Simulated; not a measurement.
Reactions of AlClH3N, SMILES `[NH2][AlH][Cl]`.

Calculated with an electronic-structure code (gas phase, PBE0-D4/def2-TZVP geometries, no zero-point term in ΔE). CCSD(T)/CBS is the MP2 limit (def2-TZVPP, def2-QZVPP) plus CCSD(T) − MP2 in def2-TZVPP, frozen cores. This one scheme is used for every species, atoms too. Open shells (•) are unrestricted, without spin–orbit coupling. Spin–orbit coupling would lower the free atoms: a little for Cl. def2 core potentials past Kr. Bonds to W are less sure, by a few kJ/mol each and by 10 to 20 or more in all where they break to atoms, as the def2 sets lack core-valence functions. Each species was taken in one conformer, which may not be the lowest.

(1) Order these by ΔE at CCSD(T)/CBS, lowest first. (Estimate.)
A. `[NH2][AlH][Cl]` + `FC(F)(F)S` → `[NH2][Al]([SH])[Cl]` + `FC(F)F`
B. `[NH2][AlH][Cl]` → `[NH2][AlH]`• + Cl•
C. `[NH2][AlH][Cl]` + `O=[CH][AlH][OH]` → `[NH2][AlH][CH]=O` + `[OH][AlH][Cl]`
D. `[NH2][AlH][Cl]` + `CCCCNC` → `CN[CH2][AlH][NH2]` + `CCCCl`
E. `[NH2][AlH][Cl]` + `[CH3][W](=[O])(=[S])[Cl]` → `[Cl][AlH][Cl]` + `[CH3][W]([NH2])(=[O])=[S]`
F. `[NH2][AlH][Cl]` + `ClCCl` → `[NH2][Al]([Cl])[Cl]` + `CCl`
G. `[NH2][AlH][Cl]` + `C=N` → `C=[N][AlH][NH2]` + HCl
H. `[NH2][AlH][Cl]` + `COC(O)C=N` → `N=[CH][AlH][NH2]` + `COC(O)Cl`

Largest T1 diagnostic: 0.023, for `[CH3][W](=[O])(=[S])[Cl]`.

Results:

(1) F (-233.7 kJ/mol), A (-174.0 kJ/mol), E (-21.3 kJ/mol), C (-2.2 kJ/mol), G (+103.6 kJ/mol), D (+207.9 kJ/mol), H (+224.2 kJ/mol), B (+519.8 kJ/mol).

Wall-clock times of runs on species here (2 to 19 atoms): PBE0-D4/def2-TZVPP single point (23 runs), 0.2 to 6 s each on 2 to 4 threads, plus one NVIDIA H100 GPU for one of the runs; PBE0-D4/def2-TZVP vibrational analysis (20 runs), 1.5 s to 3.3 min each on 2 to 4 threads. They ran on various AMD EPYC, Arm Neoverse and Intel Xeon processors (where recorded). Some hosts and some GPUs were shared with other jobs. The program was a development build.
